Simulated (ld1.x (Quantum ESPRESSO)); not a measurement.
# Pseudopotential generation for selenium (Se): TM, PBE, scalar-relativistic.

- Element: selenium
- Generator: ld1.x (Quantum ESPRESSO) 7.5
- Type: norm-conserving Troullier–Martins (Kleinman–Bylander form)
- Functional: PBE
- Relativity: scalar-relativistic
- Frozen core: [Ar]
- Valence charge: 16
- Reference configuration: 3d10 4s2 4p3.75 (charge +0.25)
- Partial waves: 4p (bound): rc 1.65 bohr; 3d (bound): rc 0.60 bohr; 4s (bound): rc 1.65 bohr
- Local potential: the s channel
- Core correction: none

Problem. Does the generator finish with these settings?

Solution. No. ld1.x (Quantum ESPRESSO) 7.5 stopped with "run_pseudo: Errors in PS-KS equation": the pseudo-atom solver did not find the valence states with the expected number of nodes, which is the usual sign of a ghost state.

Time and hardware: the run behind this lasted 0.44 s of wall time on one thread (processor not recorded).
